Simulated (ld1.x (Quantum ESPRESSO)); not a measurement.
## Configuration tests for polonium (TM)

* Element: Po
* Generator: ld1.x (Quantum ESPRESSO) 7.5
* Type: norm-conserving Troullier–Martins (Kleinman–Bylander form)
* Functional: PBEsol
* Relativity: scalar-relativistic
* Frozen core: [Xe] 4f14 5d10
* Valence charge: 6
* Reference configuration: 6s2 6p3.5 (charge +0.5)
* Partial waves: 6p (bound): rc 2.30 bohr; 6s (bound): rc 1.60 bohr
* Local potential: the s channel
* Core correction: Bessel-smoothed model core, default radius (core density twice the valence density)

Energies are relative to the spin-unpolarised reference configuration 6s2 6p3.5; without spin polarisation the order of configurations can differ from experiment.

| valence configuration | charge | ΔE all-electron (eV) | error AE − PS (meV) |
| --- | --- | --- | --- |
| 6s2 6p4 | 0 | -3.702 | +1.0 |
| 6s2 6p3 | +1 | 5.545 | -4.2 |
| 6s2 6p2 | +2 | 22.595 | -37 |
| 6s2 6p0 | +4 | 82.781 | -387 |
| 6s0 6p6 | 0 | 19.609 | -117 |
| 6s1 6p5 | 0 | 7.790 | -27 |

(1) What are ΔE and the potential's error for 6s1 6p4?

Note: ghost state, extra bound levels that the all-electron valence spectrum of the same l lacks: d at -2.45 eV. A true bound ghost makes a file unfit for plane-wave use.

Answers

(1) ΔE = 17.736 eV all-electron; the error (AE − PS) is -45 meV.

The calculation behind this needed 2.4 s of wall time on one thread (processor not recorded).
